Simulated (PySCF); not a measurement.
Computed properties of In(H)2(F)(HOMe) (CH6FInO), SMILES OC.[F][InH2] (of its parts, which are bonded in the computed structure), neutral, multiplicity 1

In(H)2(F)(HOMe) (CH6FInO), SMILES CO.[F][InH2] (of its parts, which are bonded in the computed structure), neutral, multiplicity 1. Geometry: r2SCAN-D4/def2-SVP. The def2 effective core potentials stand for the cores of In; spin–orbit coupling is left out. Other conformers were not sampled. All values are computed for the isolated molecule unless a solvent is named; none is compared with measurement here.

**Structure.** All 24 harmonic modes at r2SCAN-D4/def2-SVP (PySCF) are real, so it is a minimum.

**Vibrations.** The strongest infrared lines (harmonic, unscaled, degenerate partners summed) lie at 3263 cm⁻¹ (395 km/mol, H 94 %), 1848 cm⁻¹ (211 km/mol, H 99 %), 914 cm⁻¹ (192 km/mol, H 94 %). The softest mode is at 104 cm⁻¹ and the zero-point energy is 42.4 kcal/mol.

**Electronic structure.** ωB97X/def2-TZVP (PySCF) places the frontier levels at -10.82 and 0.98 eV, a gap of 11.80 eV, and gives a dipole moment of 2.91 D and a mean polarisability of 53.8 bohr³. PBE/def2-TZVP (PySCF) at the same geometry gives -7.06 and -1.44 eV, so its gap is 6.18 eV narrower. An orbital gap is neither the optical nor the fundamental gap.

**Excitations.** TDDFT-B3LYP/def2-SVPD (PySCF) has S1 at 6.18 eV (201 nm, f = 0.002, dark); the most intense of the 10 singlets computed lies at 7.56 eV (f = 0.22). T1 (TDA) is at 5.73 eV. TDDFT-PBE/def2-SVPD (PySCF) puts S1 at 5.74 eV. No vertical singlet excitation falls in the visible range (under 3.1 eV).
